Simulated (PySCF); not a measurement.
Molecule: SMILES NCc1ccccc1, C7H9N.

Atom-mapped SMILES (the numbers label the heavy atoms): `[NH2:1][CH2:2][c:3]1[cH:4][cH:5][cH:6][cH:7][cH:8]1`. Hydrogens are named by the atom that carries them.

Geometry PBE0-D3(BJ)/def2-SVP throughout; GIAO in PySCF 2.14.0 with density-fitted response routines, gas phase, one conformer, non-relativistic; equivalent atoms averaged; basis pcSseg-1.

Problem. How do the shifts δ (against NH3, TMS at the same level) depend on the functional? (a selection of nuclei; ppm; last column core-seconds on 1 thread of an x86-64 server CPU, shared host; the GGAs took longer than the global hybrids here, which isn't the general rule, and the cause wasn't traced)

Solution. 
```csv
functional,kind,N1,C3,C5/C7,C4/C8,C6,H(C5)/H(C7),H(C6),H(C2),H(N1),core-s
HF,Hartree–Fock,49.3,155.1,137.2,134.9,134.0,7.56,7.41,3.41,0.49,9.5
PBE,GGA,65.9,150.3,132.4,130.5,129.8,7.34,7.23,3.63,0.29,28
BLYP,GGA,69.4,152.2,133.0,131.1,130.4,7.21,7.10,3.61,0.30,30
KT3,GGA,63.6,139.6,122.6,120.9,120.4,7.14,7.03,3.54,0.33,28
B97-D,GGA,63.1,145.9,128.2,126.3,125.7,7.23,7.12,3.60,0.35,30
B3LYP,global hybrid,63.2,154.3,135.2,133.5,132.7,7.33,7.22,3.56,0.33,18
PBE0,global hybrid,58.5,152.5,134.8,133.1,132.3,7.47,7.36,3.56,0.33,18
mPW1PW91,global hybrid,58.1,152.4,134.8,133.1,132.3,7.45,7.34,3.55,0.34,16
B97-2,global hybrid,57.5,149.0,131.6,130.0,129.2,7.39,7.28,3.55,0.35,18
```

Problem. Which nucleus among those listed moves most, in ppm?

Solution. N1 (amine nitrogen): from 49.3 ppm with HF to 69.4 ppm with BLYP. The smallest spread is 0.20 ppm, at H(N1). Proton shifts span only some 12 ppm, so a few tenths of a ppm matter as much there as several ppm in carbon.
